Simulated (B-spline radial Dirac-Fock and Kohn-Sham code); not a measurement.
Method: multi-electron Dirac-Fock with separately optimised hole states, Breit and Lamb-shift corrections added in first order. Computed with a B-spline atomic structure program. Electron correlation is not included.

**Question.** Identify the element and charge state from the binding energies below (tabulated ground configuration; the least bound level is included).

```csv
level,binding energy (eV)
1s,110981.6
2s,21803.9
2p3/2,17626.7
3d5/2,4635.1
4p1/2,2379.1
4d5/2,1858.1
4f,1538.1
```

**Answer.** Th³⁶⁺: Z = 90 with 54 electrons, [Kr] 4d10 4f8. The hydrogen-like estimate √(E/Ry) = 90.3 for the K level lies 0.3 above Z (screening lowers it, relativity raises it); the outermost level, at 1538.1 eV, fixes the charge.

**Question.** Identify the element and charge state from the binding energies below (tabulated ground configuration; the least bound level is included).

```csv
level,binding energy (eV)
K,19684.1
L1,3390.0
L2,3155.6
L3,3060.5
M1,1056.1
M3,946.6
"M4,5",811.7
```

**Answer.** Nb¹⁹⁺: Z = 41 with 22 electrons, [Ar] 3d4. The hydrogen-like estimate √(E/Ry) = 38.0 for the K level lies 3.0 below Z (screening lowers it, relativity raises it); the outermost level, at 811.7 eV, fixes the charge.
